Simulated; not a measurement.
Reactions of C4H9ClOSi, SMILES `CC(C)(C)O[Si]Cl`.

Program: an electronic-structure code. Geometries: PBE0-D4/def2-TZVP. ΔE: electronic, gas phase. CBS: MP2 limit from def2 TZ/QZ plus the TZ coupled-cluster correction, frozen cores. This one scheme is used for every species. Functionals use def2-TZVPP. Scalar relativity is left out up to krypton. Each species was taken in one conformer, which may not be the lowest.

```csv
reaction,ωB97X-V (kcal/mol),ωB97M-V (kcal/mol),B2PLYP (kcal/mol),CCSD(T)/CBS(def2) (kcal/mol)
`CC(C)(C)O[Si]Cl` + `CC=O` → `C[Si]Cl` + `CC(C)(C)OC=O`,24.4,25.2,25.7,25.5
`CC(C)(C)O[Si]Cl` + H₂O → `O[Si]Cl` + `CC(C)(C)O`,-0.1,-0.1,-0.6,1.1
`CC(C)(C)O[Si]Cl` + `C=CNCC` → `C=CN(CC)C(C)(C)C` + `O[Si]Cl`,0.7,-0.1,2.4,-1.0
`CC(C)(C)O[Si]Cl` + `O[SiH]` → `[SiH]Cl` + `CC(C)(C)O[Si]O`,1.2,1.3,1.3,1.0
`CC(C)(C)O[Si]Cl` + `OBCCl` → `CC(C)(C)O[Si]O` + `ClBCCl`,15.0,15.8,15.1,14.7
`CC(C)(C)O[Si]Cl` + `[SiH3][N]([SiH3])[Cu]` → `[SiH3]N([SiH3])[Si]Cl` + `CC(C)(C)[O][Cu]`,14.0,14.0,14.2,13.2
`CC(C)(C)O[Si]Cl` + `CC(C)CO` → `CC(C)COC(C)(C)C` + `O[Si]Cl`,-1.8,-1.9,-1.2,-1.7
`CC(C)(C)O[Si]Cl` + NH₃ → `N[Si]Cl` + `CC(C)(C)O`,7.9,8.3,7.8,8.2
```

Largest T1 diagnostic: 0.029, for `CC(C)(C)[O][Cu]`, so its coupled-cluster energy is less sure.

Wall-clock times of runs on species here: PBE0-D4/def2-TZVP vibrational analysis (14 runs), 0.8 s to 2.9 min each. They ran on 2 to 4 threads of various AMD EPYC and Arm Neoverse processors (where recorded), plus one NVIDIA H100 GPU for 2 of the runs. Some shared hosts and GPUs; development build.
